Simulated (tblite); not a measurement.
C4H10F2OSi.
Geometry (GFN2-xTB, Å), atoms numbered from 1 in this order:
```xyz
18
C4H10F2OSi angstrom
C      3.052   -0.445   -0.085
O      1.679   -0.347   -0.317
Si     0.630    0.659    0.392
C     -1.002    0.139   -0.433
C     -1.355   -1.328   -0.200
C     -2.104    1.014    0.103
F     -1.808    2.334   -0.025
F     -3.267    0.841   -0.582
H      3.458   -1.193   -0.767
H      3.246   -0.748    0.945
H      3.545    0.512   -0.264
H      0.552    0.430    1.843
H      0.959    2.063    0.152
H     -0.949    0.322   -1.510
H     -1.444   -1.537    0.865
H     -0.576   -1.962   -0.613
H     -2.300   -1.579   -0.680
H     -2.324    0.831    1.165
```

Level: GFN2-xTB in tblite, geometry and Hessian alike; calculated harmonic values, unscaled, isolated species. This tight-binding method is rough: wavenumbers can miss measured ones by several per cent, in bad cases by 10 to 20. Modes of hydrogen on silicon can be 10 to 20 % off. One conformer, not necessarily the lowest.

Harmonic wavenumbers (cm⁻¹): 37.0, 65.8, 81.2, 94.5, 121.2, 170.1, 217.6, 235.4, 259.5, 309.3, 400.3, 435.6, 524.1, 549.7, 614.7, 742.0, 770.7, 797.2, 815.8, 927.4, 1005.4, 1016.3, 1062.5, 1114.4, 1132.3, 1134.4, 1150.5, 1163.2, 1216.1, 1271.3, 1282.0, 1333.9, 1413.1, 1415.9, 1477.2, 1486.0, 1497.5, 1502.4, 2203.7, 2287.8, 2900.5, 2958.7, 2962.4, 2974.4, 2997.9, 3016.9, 3024.3, 3056.1.

A = 3519, B = 847.2, C = 720.6 MHz; mass 140.047 u (most abundant isotopes); point group C1, symmetry number 1.

**Question.** Zero-point energy?

**Answer.** Half the sum of the wavenumbers: 29613 cm⁻¹ = 84.67 kcal/mol.

**Question.** What is S at 400 K and 1 bar for an ideal gas of classical rigid rotors and harmonic oscillators?

**Answer.** Translation 42.21, rotation 30.27, vibration 45.13: S = 117.6 cal/(mol K).

**Question.** And Cp and H(400 K) − H(0)?

**Answer.** Cp = 48.43 cal/(mol K), of which vibrations give 40.48 (their classical limit is 48 R = 95.4); H(400 K) − H(0) = 12.01 kcal/mol without the zero-point energy, 8.83 from vibrations.

**Question.** How do the functions run with temperature in this model?

**Answer.** 
```tsv
T (K)	S (cal/(mol K))	Cp (cal/(mol K))	H − H(0) (kcal/mol)	G − H(0) (kcal/mol)	ln q(vib)
150	82.7	26.2	2.67	-9.74	4.13
250	98.2	35.1	5.73	-18.81	7.28
298.15	104.7	39.5	7.53	-23.70	8.70
600	140.1	62.5	23.19	-60.86	16.95
900	168.2	76.1	44.15	-107.25	24.25
```

q(vib) and H(0) count from the zero-point level.

**Question.** What must be added to the electronic energy to get the Gibbs energy at 400 K and 1 bar?

**Answer.** ZPE + [H(400 K) − H(0)] − T·S = 84.67 + 12.01 − 47.04 = 49.64 kcal/mol.

**Question.** Blend soft modes into free rotors: weight 1/[1 + (100 cm⁻¹/ν̃)⁴] for the oscillator and the rest for a rotor with moment μB/(μ + B), μ = h/(8π²ν), B = 10⁻⁴⁴ kg m². What vibrational entropy results?

**Answer.** 40.68 cal/(mol K) in place of 45.13, which changes −T·S at 400 K by +1.78 kcal/mol.

Hindered rotation and anharmonicity are outside this model. Other conformers, if any are populated, would add a mixing term that is left out. The structure is chiral; the term R ln 2 for an equal mix with its mirror image is left out.

Time: 0.68 s wall. Hardware: an Arm Neoverse V1 with one thread, no GPU, shared host with 32 logical CPUs at a one-minute load of 28. The figure is for the frequency step alone.
